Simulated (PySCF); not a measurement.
Vertical ionisation from total energies

System: C₃H₉Ga (SMILES [CH3][Ga]([CH3])[CH3]), singlet, at a GFN2-xTB geometry (such geometries of metal compounds can be far from the true shape). Level: HF/6-31G (PySCF). Sums are taken with unrounded values, so a last digit can differ.

Total energies at one geometry, open shells unrestricted:

```csv
state,E (Eh)
"charge +0, multiplicity 1",-2041.72826
"charge +1, multiplicity 2",-2041.40552
"charge +0, multiplicity 3",-2041.53757
```

The neutral's highest filled level lies at -10.11 eV.

**Question.** Work out the vertical ionisation energy, the singlet-triplet gap and compare with the orbital energy.

**Answer.** IP = E(+1) - E(0) = 0.32274 Eh × 27.2114 eV/Eh = 8.78 eV. The triplet lies 0.19069 Eh = 5.19 eV above the singlet. The orbital estimate -ε(HOMO) = 10.11 eV lies 1.33 eV above this method's own energy difference, as frozen orbitals leave out the cation's relaxation. All are values of this method in this basis, for the states on which the SCF converged; none is measured.
